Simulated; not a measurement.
Fractional charge and spin in the 6p shell of protactinium: the spin-up occupation runs from 2 to 3 and the spin-down occupation from 2 to 3; the fullest corner is Pa+, [Hg] 5f(up 1, down 1) 7s2 6p(up 3, down 3). Calculated with a radial shooting solver on a logarithmic mesh with Libxc functionals: scalar-relativistic Kohn-Sham, PBEsol, spin-polarised, spherical densities, finite nucleus; Fermi nuclear charge, rms radius of each element as measured or else 0.836 A^(1/3) + 0.57 fm. Energy (eV) minus the two flat planes that join the four corners (they meet along the diagonal where the two added fractions sum to one electron); zero is where a piecewise linear energy would lie.

down \ up       2    2.25     2.5    2.75       3
2           0.000  -0.998  -1.325  -0.990   0.000
2.25       -0.998  -1.277  -0.895   0.139  -0.927
2.5        -1.325  -0.895   0.185  -0.837  -1.228
2.75       -0.990   0.139  -0.837  -1.184  -0.915
3           0.000  -0.927  -1.228  -0.915   0.000

Corners above the fullest one (they belong to Pa2+ and the next ion): (up 3, down 2) 34.427 eV, (up 2, down 3) 34.427 eV, (up 2, down 2) 79.823 eV. With half an added electron in each spin the energy lies 0.185 eV from the planes, and with half an added electron in spin up alone -1.325 eV. The planes are only a guide here: the flat-plane condition holds for ground states with one frontier orbital, while this shell lies below other occupied shells, so the corners above the fullest one are inner-hole states and not the ground states of those ions.

Run times: 15 timed runs behind this needed 0.33 to 0.35 s of wall time each (median 0.33 s), on one thread of Arm Neoverse V2. The hosts were shared, so the times are rough.
